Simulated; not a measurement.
Computed with an electronic-structure code on PBE0-D4/def2-TZVP structures; ΔE is electronic, products minus reactants. CCSD(T)/CBS is the MP2 limit (def2-TZVPP, def2-QZVPP) plus CCSD(T) − MP2 in def2-TZVPP, frozen cores. This one scheme is used for every species. DFT in def2-TZVPP. Each species was taken in one conformer, which may not be the lowest.

Reaction (substitution at a C–F bond): `NB(O)CF` + NH₃ → `NCB(N)O` + H–F

(1) Is it downhill or uphill in electronic energy at CCSD(T)/CBS, and by how much? (Best estimate.)

(2) What do these levels give: PBE-D4, PBE0-D4, ωB97X-V, CCSD/def2-TZVPP, MP2/def2-QZVPP, HF/CBS(def2)? (Best estimate.)

Largest T1 diagnostic among the species: 0.011.

Results:

(1) Computed: Downhill: ΔE = -23.2 kJ/mol.

(2) Computed: PBE-D4 -18.7, PBE0-D4 -21.0, ωB97X-V -13.4, CCSD/def2-TZVPP -19.1, MP2/def2-QZVPP -30.2, HF/CBS(def2) 1.5 kJ/mol.

In def2-TZVPP, CCSD(T) changes the Hartree–Fock value by −23.0 kJ/mol (the triples alone add −2.5 kJ/mol) and MP2 changes it by −30.7 kJ/mol. The D4 term adds −5.6 kJ/mol with B3LYP and −3.1 kJ/mol with PBE0; it sums over pairs of atoms, weighted by their polarisabilities, and B3LYP, whose exchange is more repulsive, gets the larger term.

B3LYP here is the variant with VWN-RPA as its local correlation; programs differ in this.

Wall-clock times of runs on species here (2 to 12 atoms): PBE0-D4/def2-TZVPP single point (4 runs), 0.15 to 2.5 s each; CCSD(T)/def2-TZVPP single point (4 runs), 0.25 s to 2.4 min each. They ran on 2 to 4 threads of various AMD EPYC and Arm Neoverse processors (where recorded). Some hosts were shared, and the program was a development build.
